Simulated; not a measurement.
System: C₃H₆O, charge 0, multiplicity 1. SMILES: C(CC)=O
Geometry from a B3LYP-D3(BJ)/def2-TZVP optimisation:
```
C
H 1 1.0974
H 1 1.0974 2 104.64
C 1 1.5046 2 106.76 3 -112.95
O 4 1.2036 1 124.95 2 -124.25
H 4 1.1116 5 120.34 1 -180.00
C 1 1.5207 2 111.77 3 121.15
H 7 1.0900 1 110.90 2 -178.90
H 7 1.0900 8 107.31 1 121.26
H 7 1.0903 8 108.46 9 116.98
```

Property: vertical triplet-singlet gap, E(triplet) - E(singlet), in eV. Set-up: valence correlation only; UHF or UKS for open shells; no dispersion term unless named; each state is the SCF solution reached for its charge and spin; 6-31G* and kin with 6d, 5d where marked; non-relativistic; no spin-orbit coupling; 6-311+G** with 5d. First-principles rows: single points at B3LYP-D3(BJ) geometries. Levels can end on unlike triplets.

| level | program | vertical triplet-singlet gap, E(triplet) - E(singlet) (eV) |
|---|---|---|
| HF/6-31G* | unnamed code | 3.08 |
| HF/6-311+G** | unnamed code | 3.03 |
| B3LYP/3-21G | unnamed code | 3.80 |
| B3LYP/6-311+G** | unnamed code | 3.77 |
| MP2/6-31G* | unnamed code | 4.55 |
| MP2/6-311+G** | unnamed code | 4.44 |
| B3LYP/def2-TZVPD | unnamed code | 3.75 |
| PBE0/def2-TZVPD | unnamed code | 3.67 |
| wB97X-V/def2-TZVPD | unnamed code | 3.86 |

No value to compare with is used here. The 6 habitual levels span 3.03 (HF/6-311+G**) to 4.55 eV (MP2/6-31G*); B3LYP/def2-TZVPD gives 3.75.

The levels are drawn from those run, B3LYP/6-31G* more often than the rest, none by its result; left out are runs that failed, that the program found above a lower state of the same kind, or whose <S^2> lies over 0.5 above the pure value.
